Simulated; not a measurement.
Values are calculated unless marked as measured or tabulated.
Po28+, configuration [Kr] 4d10 4f10.

Level of theory: Dirac Kohn-Sham, LB94 model potential, spin-unpolarised, spherical densities, finite nucleus; open shells fill j = l - 1/2 first; Fermi nuclear charge, rms radius 5.5628 fm (a radial shooting solver on a logarithmic mesh with Libxc functionals).

Energy parts (eV):
kinetic: 701195.14
electron-nucleus: -1463477.53
Hartree: 177200.82
(The LB94 potential has no energy functional, so no total or exchange-correlation energy is given.)

Orbitals (lengths in bohr, moments of r in powers of bohr):
1s1/2: occ. 2; eigenvalue (eV) -94225.83; <r^2> 0.0003348; <r^4> 3.121e-07; <1/r> 105.2; small-component weight 1.03e-01
2s1/2: occ. 2; eigenvalue (eV) -17736.29; <r^2> 0.005001; <r^4> 0.00004414; <1/r> 26.15; small-component weight 2.40e-02
2p1/2: occ. 2; eigenvalue (eV) -17106.43; <r^2> 0.003498; <r^4> 0.00002578; <1/r> 26.16; small-component weight 2.41e-02
2p3/2: occ. 4; eigenvalue (eV) -14630.40; <r^2> 0.004674; <r^4> 0.00004286; <1/r> 20.56; small-component weight 2.11e-02
3s1/2: occ. 2; eigenvalue (eV) -4970.100; <r^2> 0.03226; <r^4> 0.001572; <1/r> 9.593; small-component weight 8.12e-03
3p1/2: occ. 2; eigenvalue (eV) -4680.536; <r^2> 0.02919; <r^4> 0.001351; <1/r> 9.522; small-component weight 8.09e-03
3p3/2: occ. 4; eigenvalue (eV) -4122.589; <r^2> 0.03537; <r^4> 0.001952; <1/r> 8.059; small-component weight 7.21e-03
3d3/2: occ. 4; eigenvalue (eV) -3643.617; <r^2> 0.02685; <r^4> 0.001265; <1/r> 7.962; small-component weight 7.10e-03
3d5/2: occ. 6; eigenvalue (eV) -3525.399; <r^2> 0.02851; <r^4> 0.001411; <1/r> 7.642; small-component weight 6.86e-03
4s1/2: occ. 2; eigenvalue (eV) -1780.996; <r^2> 0.1487; <r^4> 0.03145; <1/r> 4.165; small-component weight 2.94e-03
4p1/2: occ. 2; eigenvalue (eV) -1653.577; <r^2> 0.1488; <r^4> 0.03220; <1/r> 4.074; small-component weight 2.86e-03
4p3/2: occ. 4; eigenvalue (eV) -1507.812; <r^2> 0.1755; <r^4> 0.04438; <1/r> 3.570; small-component weight 2.53e-03
4d3/2: occ. 4; eigenvalue (eV) -1298.705; <r^2> 0.1748; <r^4> 0.04628; <1/r> 3.414; small-component weight 2.37e-03
4d5/2: occ. 6; eigenvalue (eV) -1270.334; <r^2> 0.1831; <r^4> 0.05052; <1/r> 3.304; small-component weight 2.28e-03
4f5/2: occ. 6; eigenvalue (eV) -1000.868; <r^2> 0.1708; <r^4> 0.04933; <1/r> 3.073; small-component weight 2.01e-03
4f7/2: occ. 4; eigenvalue (eV) -993.4726; <r^2> 0.1744; <r^4> 0.05123; <1/r> 3.033; small-component weight 1.97e-03

The highest occupied level is 4f7/2 at -993.47 eV. The electron density at the nucleus is 3.214e+06 e/bohr^3. For comparison, the ionisation energy in NIST's Atomic Spectra Database is 990 eV (theoretical). In exact Kohn-Sham theory the highest level is minus the ionisation energy; the functional's error, spin-orbit coupling or QED terms that a run lacks, the filling of open shells and the uncertainty of a tabulated value can all part the two.

Beside tabulated values, note that spin-unpolarised runs miss the spin-polarisation part of the exchange energy of open shells.

The calculation behind this took 0.09 s on one thread (processor not recorded).
